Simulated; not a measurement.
Species: Re4+. Configuration: [Kr] 4d10 4f14 5s2 5p5.5 5d3 5f0.5 (fractional occupations, a model configuration). All-electron calculation, scalar-relativistic Kohn-Sham, PBE, spin-polarised, spherical densities, point nucleus; open shells are filled with parallel spins first (spin-orbit coupling, left out, can overturn this in heavy ions). Program: a radial shooting solver on a logarithmic mesh with Libxc functionals.

Local quantities along the radius. ELF = 1/(1 + alpha^2) is the electron localisation function; alpha = (tau - tau_W)/tau_unif compares the Pauli kinetic energy density with that of the uniform gas (summed over spins). tau is taken from the large components.

```
   r/bohr * ELF (the largest magnitude, 0.999, reaches the edge; | marks zero)
 0.001676 |                                                      *
 0.001952 |                                                      *
 0.002272 |                                                      *
 0.002645 |                                                      *
 0.003079 |                                                      *
 0.003613 |                                                      *
 0.004207 |                                                      *
 0.004897 |                                                      *
 0.005701 |                                                      *
 0.006637 |                                                      *
 0.007726 |                                                     *
 0.008995 |                                                     *
  0.01056 |                                                   *
  0.01229 |                                                 *
  0.01431 |                                            *
  0.01665 |                                    *
  0.01939 |                           *
  0.02257 |                    *
  0.02628 |                 *
  0.03083 |                    *
   0.0359 |                          *
  0.04179 |                                  *
  0.04865 |                                       *
  0.05664 |                                        *
  0.06593 |                                    *
  0.07676 |                            *
  0.09007 |                    *
   0.1049 |                  *
   0.1221 |                         *
   0.1421 |                                  *
   0.1654 |                                       *
   0.1926 |                                    *
   0.2242 |                         *
   0.2631 |              *
   0.3063 |                 *
   0.3566 |                             *
   0.4151 |                                     *
   0.4833 |                                      *
   0.5626 |                                 *
    0.655 |                        *
   0.7686 |                  *
   0.8948 |                    *
    1.042 |                           *
    1.213 |                                 *
    1.412 |                                *
    1.644 |                         *
    1.913 |               *
    2.245 |      *
    2.614 | *
    3.043 |*
    3.543 *
    4.124 *
    4.801 *
    5.589 *
    6.559 *
    7.636 *
     8.89 *
```

On this mesh the ELF has minima near r = 0.026, 0.10, 0.26, 0.77 bohr, which separate the shells, and maxima near 0.057 (0.74), 0.17 (0.72), 0.48 (0.71), 1.2 (0.61).

Self-consistent cycle (total energy in hartree, residual of the potential): 1: -16648.36528, 2e+01; 2: -16679.82411, 1e+01; 3: -16687.33714, 1e+00; 4: -16687.24884, 2e+00; 5: -16687.58171, 2e-01; 6: -16687.59089, 6e-02; 7: -16687.59107, 5e-02; 8: -16687.59140, 4e-03; 9: -16687.59141, 2e-03; 10: -16687.59141, 1e-04; 11: -16687.59141, 1e-05; 12: -16687.59141, 3e-06; 13: -16687.59141, 5e-08; 14: -16687.59141, 2e-08; 15: -16687.59141, 6e-09.

The calculation behind this took 0.32 s of wall time on one thread of Arm Neoverse V2. The host was shared, so the time is rough.
